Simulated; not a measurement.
Reactions of CH6FNOSi, SMILES `NC[SiH](O)F`.

Gas-phase electronic energies from the program, PBE0-D4/def2-TZVP geometries. CBS: MP2 limit from def2 TZ/QZ plus the TZ coupled-cluster correction, frozen cores. This one scheme is used for every species. Functionals use def2-TZVPP. No spin–orbit coupling; open shells (•) take unrestricted orbitals. For Br, Ge outer-core shells are correlated without core-valence functions, which leaves a few kJ/mol of doubt a bond. Scalar relativity is left out up to krypton. Each species was taken in one conformer, which may not be the lowest.

| reaction | ωB97M-V (kJ/mol) | CCSD/CBS(def2) (kJ/mol) |
| --- | --- | --- |
| `NC[SiH](O)F` + `OCO` → `NCOCO` + `O[SiH2]F` | 63 | 62 |
| `NC[SiH](O)F` + `O[SiH](Cl)[GeH3]` → `O[Si@H](Cl)[Si@@H](O)F` + `N[CH2][GeH3]` | 54 | 49 |
| `NC[SiH](O)F` → `NCF` + `O[SiH]` | 368 | 380 |
| `NC[SiH](O)F` → `[CH2]N`• + `O[SiH]F`• | 364 | 358 |
| `NC[SiH](O)F` → `NCO[SiH2]F` | 51 | 51 |
| `NC[SiH](O)F` + HBr → `NC[SiH](F)Br` + H₂O | 14 | 10 |

Question: Give the CCSD(T)/CBS values in the same order. (Best estimate.)

Answer: Computed: 63, 49, 381, 365, 52, 9 kJ/mol.

Largest T1 diagnostic: 0.016, for `[CH2]N`•.

Wall-clock times of runs on species here (2 to 12 atoms): PBE0-D4/def2-TZVPP single point (15 runs), 0.2 to 5.5 s each; PBE0-D4/def2-TZVP vibrational analysis (12 runs), 0.8 s to 3.6 min each. They ran on 2 to 4 threads of various AMD EPYC, Arm Neoverse and Intel Xeon processors (where recorded). Some hosts were shared with other jobs. The program was a development build.
